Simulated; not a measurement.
Program: an electronic-structure code. Geometries: PBE0-D4/def2-TZVP. ΔE: electronic, gas phase. CBS: MP2 limit from def2 TZ/QZ plus the TZ coupled-cluster correction, frozen cores. This one scheme is used for every species. DFT in def2-TZVPP. Each species was taken in one conformer, which may not be the lowest. Close contacts that the SMILES don't draw, and that count in the energies: Al···S 2.63 Å in `C[SiH](S)[AlH][OH]`.

Consider the cleavage of the Si–Al bond: `C[SiH](S)[AlH][OH]` + H–F → `C[SiH](F)S` + `[OH][AlH2]`.

```json
{"level": "PBE0-D4", "ΔE (eV)": "-1.33"}
{"level": "MP2/def2-TZVPP", "ΔE (eV)": "-1.57"}
```

Q: What does CCSD(T)/CBS give? (An estimate is asked.)

A: Computed: -1.53 eV. The listed levels differ from it by 0.20, -0.04 eV.

Largest T1 diagnostic among the species: 0.012.

The D4 term adds +0.11 eV with B3LYP and +0.06 eV with PBE0; it sums over pairs of atoms, weighted by their polarisabilities, and B3LYP, whose exchange is more repulsive, gets the larger term. From PBE to PBE0 (25 % exact exchange), in def2-TZVPP and without D4, ΔE moves by −0.07 eV. In def2-TZVPP, CCSD(T) changes the Hartree–Fock value by +0.51 eV (the triples alone add +0.08 eV) and MP2 changes it by +0.47 eV.

B3LYP here is the variant with VWN-RPA as its local correlation; programs differ in this.

CCSD(T)/CBS has its own doubt, a few kJ/mol and more with outer-core shells, so smaller differences from it don't rank the levels.

Wall times of runs on species here (2 to 12 atoms): PBE0-D4/def2-TZVPP single point (4 runs), 0.15 to 4.2 s each on 2 to 4 threads; PBE0-D4/def2-TZVP vibrational analysis (3 runs), 1.2 to 81 s each on 2 threads. The processor was Arm Neoverse V2 (where recorded). Some hosts were shared with other jobs. The program was a development build.
